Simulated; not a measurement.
`[SiH3]/N=C\[SeH]` + `C=[CH][Al]([OH])[OH]` → `[OH][Al]([OH])[SiH3]` + `C=C/N=C\[SeH]`  (redistribution)

Calculated with an electronic-structure code (gas phase, PBE0-D4/def2-TZVP geometries, no zero-point term in ΔE). CCSD(T)/CBS is the MP2 limit (def2-TZVPP, def2-QZVPP) plus CCSD(T) − MP2 in def2-TZVPP, frozen cores. Double bonds are as drawn, so ΔE can hold a change between cis and trans. DFT in def2-TZVPP. For Se outer-core shells are correlated without core-valence functions, which leaves a few kJ/mol of doubt a bond. Scalar relativity is left out up to krypton. One conformer a species, not always the lowest.

```
             level  ΔE (kJ/mol)
         r2SCAN-D4         63.7
    MP2/def2-TZVPP         75.8
CCSD(T)/def2-TZVPP         69.3
    CCSD/CBS(def2)         74.6
```

Problem. What does CCSD(T)/CBS give? (An estimate is asked.)

Solution. The program gave: +71.3 kJ/mol. The listed levels differ from it by -7.6, 4.5, -2.0, 3.3 kJ/mol.

Largest T1 diagnostic among the species: 0.013.

From PBE to PBE0 (25 % exact exchange), in def2-TZVPP and without D4, ΔE moves by +7.1 kJ/mol. In def2-TZVPP, CCSD(T) changes the Hartree–Fock value by −20.5 kJ/mol (the triples alone add −3.3 kJ/mol) and MP2 changes it by −14.0 kJ/mol.

CCSD(T)/CBS has its own doubt, a few kJ/mol and more with outer-core shells, so smaller differences from it don't rank the levels.

Wall-clock times of runs on species here (9 to 10 atoms): PBE0-D4/def2-TZVPP single point (4 runs), 2.5 to 3.9 s each on 2 to 4 threads; MP2/def2-QZVPP single point (4 runs), 19 to 30 s each on 2 to 4 threads; PBE0-D4/def2-TZVP relaxation (4 runs), 22 to 92 s each on 2 to 4 threads; PBE0-D4/def2-TZVP vibrational analysis, 2.3 min on 2 threads. The processor was Arm Neoverse V1. The hosts were shared, and the program was a development build.
